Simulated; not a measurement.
Consider the ligand exchange at a Ti–Se bond: `C[Se][Ti]([F])([N](C)C)[N](C)C` + NH₃ → `C[N](C)[Ti]([NH2])([F])[N](C)C` + `C[SeH]`.

Gas-phase electronic energies from the program, PBE0-D4/def2-TZVP geometries. CCSD(T)/CBS adds triple-zeta CCSD(T) − MP2 to the extrapolated MP2 energy (def2 sets, frozen cores). This one scheme is used for every species. DFT in def2-TZVPP. For Se, Ti outer-core shells are correlated without core-valence functions, which leaves a few kJ/mol of doubt a bond. Scalar relativity is left out up to krypton. One conformer a species, not always the lowest.

| level | ΔE (kcal/mol) |
| --- | --- |
| LDA (SPW92) | 11.3 |
| PBE-D4 | 13.1 |
| r2SCAN0-D4 | 12.4 |
| B2PLYP | 12.7 |
| PBE0 | 11.3 |
| r2SCANh | 11.9 |
| HF/def2-TZVPP | 6.8 |
| SCS-MP2/def2-TZVPP | 14.3 |

Problem. What does CCSD(T)/CBS give? (An estimate is asked.)

Solution. Computed: +13.7 kcal/mol. The listed levels differ from it by -2.4, -0.6, -1.3, -1.0, -2.4, -1.8, -6.9, 0.6 kcal/mol.

Largest T1 diagnostic among the species: 0.022, so the coupled-cluster value is less sure than usual.

In def2-TZVPP, CCSD(T) changes the Hartree–Fock value by +6.2 kcal/mol (the triples alone add +2.2 kcal/mol) and MP2 changes it by +10.1 kcal/mol. At CCSD(T), def2-SVP lies −1.3 kcal/mol from the extrapolated value and def2-TZVPP −0.8 kcal/mol.

CCSD(T)/CBS has its own doubt, a few kJ/mol and more with outer-core shells, so smaller differences from it don't rank the levels.

Wall times of runs on species here (4 to 25 atoms): PBE0-D4/def2-TZVPP single point (4 runs), 0.46 to 3.4 s each on 2 to 11 threads, plus one NVIDIA H100 GPU for 2 of the runs; CCSD(T)/def2-TZVPP single point (4 runs), 1.6 to 87 s each on 2 to 11 threads, plus one NVIDIA H100 GPU for 2 of the runs. The processor was AMD EPYC 7R13 (where recorded). Some hosts and some GPUs were shared, so the times are rough. The program was a development build.
